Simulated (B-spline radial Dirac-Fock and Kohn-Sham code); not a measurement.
# What relativity does to the binding energies of Ac²⁴⁺

System: Ac²⁴⁺, configuration [Kr] 4d10 4f14 5s2 5p3.

Both columns are ΔSCF binding energies of the configuration average from an atomic code on a B-spline grid: non-relativistic Hartree-Fock with a point nucleus, and Dirac-Fock with a finite nucleus and the Coulomb interaction alone, averaged over the two j levels with weights 2j+1.

| shell | Hartree-Fock (eV) | Dirac-Fock (eV) | shift (eV) | shift (%) |
| --- | --- | --- | --- | --- |
| 1s | 94933.7 | 108035.1 | +13101.47 | +13.80 |
| 2s | 16963.3 | 20560.9 | +3597.58 | +21.21 |
| 2p | 16387.3 | 17625.0 | +1237.72 | +7.55 |
| 3s | 4705.6 | 5631.6 | +925.96 | +19.68 |
| 3p | 4426.8 | 4784.8 | +357.93 | +8.09 |
| 3d | 3912.8 | 3891.9 | -20.97 | -0.54 |
| 4s | 1610.5 | 1864.6 | +254.08 | +15.78 |
| 4d | 1244.3 | 1239.9 | -4.37 | -0.35 |
| 4f | 918.3 | 892.3 | -26.04 | -2.84 |
| 5s | 724.8 | 799.4 | +74.65 | +10.30 |
| 5p | 672.8 | 700.7 | +27.94 | +4.15 |

Relativity binds 1s, 2s, 2p, 3s, 3p, 4s, 5s, 5p more strongly, among those listed most of all 2s in relative terms, and 3d, 4d, 4f more weakly, because the contracted s and p shells screen the nucleus better.

Values without a named source are computed, but for edge energies of neutral atoms, which are taken from tables.
